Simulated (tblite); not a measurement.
Species: isopropyl iodide, C₃H₇I.
Bonds: C1–C2, C2–C3, C2–I4. Hydrogens: H5, H6, H7 on C1; H8 on C2; H9, H10, H11 on C3.

Computed with GFN2-xTB (tblite), gas phase: L-BFGS steps from a force-field or distance-geometry start until the largest atomic force falls under 0.01 eV/Å.

The end geometry, which sets the zero of energy:
```
atom  x, y, z in Å
C1     -1.2944    0.0172    0.0245
C2      0.1300    0.5047    0.1857
C3      1.1460   -0.6036    0.0041
I4      0.5263    2.1018   -1.2598
H5     -1.4441   -0.4267   -0.9580
H6     -2.0074    0.8294    0.1494
H7     -1.5026   -0.7407    0.7798
H8      0.2598    0.9870    1.1550
H9      0.9767   -1.3751    0.7556
H10     2.1626   -0.2325    0.1183
H11     1.0525   -1.0588   -0.9805
```

Question: These geometries come from the run, each turned onto the end geometry. Order them by energy, lowest first.
A.
```
atom  x, y, z in Å
C1     -1.2717    0.0172   -0.0259
C2      0.1405    0.5315    0.1671
C3      1.1123   -0.5983    0.1130
I4      0.5558    1.9452   -1.4830
H5     -1.5911    0.2294   -1.0316
H6     -1.9276    0.4756    0.6905
H7     -1.2674   -1.0600    0.0927
H8      0.2678    1.0812    1.0978
H9      0.9846   -1.1422    1.0390
H10     2.1221   -0.2276    0.0374
H11     0.8800   -1.2491   -0.7229
```
B.
```
atom  x, y, z in Å
C1     -1.3321    0.0344    0.0169
C2      0.1154    0.4719    0.1409
C3      1.1755   -0.6093    0.0517
I4      0.5376    1.9679   -1.4106
H5     -1.6392   -0.0641   -1.0228
H6     -2.0097    0.7583    0.4784
H7     -1.4779   -0.9256    0.5021
H8      0.2782    1.0073    1.0733
H9      1.0252   -1.3237    0.8577
H10     2.1654   -0.1728    0.1811
H11     1.1669   -1.1418   -0.8948
```
C.
```
atom  x, y, z in Å
C1     -1.3034    0.0198    0.0347
C2      0.1296    0.4971    0.1700
C3      1.1609   -0.6037    0.0211
I4      0.4840    2.0479   -1.3338
H5     -1.4898   -0.3505   -0.9703
H6     -1.9906    0.8383    0.2438
H7     -1.4857   -0.7915    0.7408
H8      0.2657    1.0211    1.1144
H9      0.9362   -1.4107    0.7182
H10     2.1727   -0.2444    0.2175
H11     1.1259   -1.0205   -0.9822
```
D.
```
atom  x, y, z in Å
C1     -1.2921    0.0178    0.0352
C2      0.1331    0.5090    0.1755
C3      1.1448   -0.6034    0.0013
I4      0.5188    2.0886   -1.2887
H5     -1.4543   -0.4329   -0.9422
H6     -2.0111    0.8240    0.1669
H7     -1.4876   -0.7380    0.7964
H8      0.2711    1.0045    1.1365
H9      0.9288   -1.4039    0.7081
H10     2.1527   -0.2418    0.1874
H11     1.1012   -1.0212   -1.0022
```
E.
```
atom  x, y, z in Å
C1     -1.2983    0.0185    0.0318
C2      0.1322    0.4925    0.1700
C3      1.1585   -0.6131    0.0306
I4      0.4731    2.0477   -1.3507
H5     -1.4986   -0.3149   -0.9855
H6     -1.9725    0.8362    0.2814
H7     -1.4922   -0.8108    0.7109
H8      0.2560    1.0405    1.1028
H9      0.9599   -1.4237    0.7340
H10     2.1613   -0.2398    0.2194
H11     1.1259   -1.0304   -0.9707
```

Answer: D (0.003 eV), C (0.015 eV), E (0.027 eV), B (0.083 eV), A (0.247 eV).

In the order of the answer:

| step | E above end (eV) | largest force (eV/Å) | rms force component (eV/Å) | rms distance from end (Å) | rms bond change (Å) | bond most changed (Å) |
| --- | --- | --- | --- | --- | --- | --- |
| 48 | 0.003 | 0.06 | 0.021 | 0.040 | 0.001 | C2–I4 -0.002 |
| 35 | 0.015 | 0.15 | 0.061 | 0.072 | 0.002 | C3–H10 +0.003 |
| 33 | 0.027 | 0.17 | 0.067 | 0.088 | 0.004 | C2–I4 +0.011 |
| 24 | 0.083 | 0.30 | 0.094 | 0.214 | 0.004 | C2–I4 +0.006 |
| 3 | 0.247 | 0.65 | 0.233 | 0.415 | 0.013 | C2–C3 -0.023 |

The cost below is that of the whole relaxation. The run took 0.26 s on Arm Neoverse V1, one thread (shared host).
